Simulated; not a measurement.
Values are calculated unless marked as measured or tabulated.
Rn, 86 electrons, occupied as [Rn] (the NIST ground configuration). Code: a radial shooting solver on a logarithmic mesh with Libxc functionals. Model: scalar-relativistic Kohn-Sham, PBE, spin-polarised, spherical densities, finite nucleus; Fermi nuclear charge, rms radius 5.6915 fm.

Unscreened Slater integrals over Kohn-Sham orbitals (hartree). They are taken over the spin-up orbitals.

F0(6p,6p): 0.36471
F2(6p,6p): 0.19512
F0(6p,6s): 0.40978
G1(6p,6s): 0.24619
F0(6p,5d): 0.45532
F2(6p,5d): 0.13791
G1(6p,5d): 0.045291
G3(6p,5d): 0.040345
F0(6p,5p): 0.46520
F2(6p,5p): 0.10999
G0(6p,5p): 0.017851
G2(6p,5p): 0.024303
F0(6s,6s): 0.48297
F0(6s,5d): 0.57421
G2(6s,5d): 0.10682
F0(6s,5p): 0.59378
G1(6s,5p): 0.046948
F0(5d,5d): 0.83699
F2(5d,5d): 0.44169
F4(5d,5d): 0.29796
F0(5d,5p): 0.91736
F2(5d,5p): 0.47289
G1(5d,5p): 0.58337
G3(5d,5p): 0.36571
F0(5p,5p): 1.0316
F2(5p,5p): 0.55746

The run behind this took 0.32 s of wall time on one thread (processor not recorded).
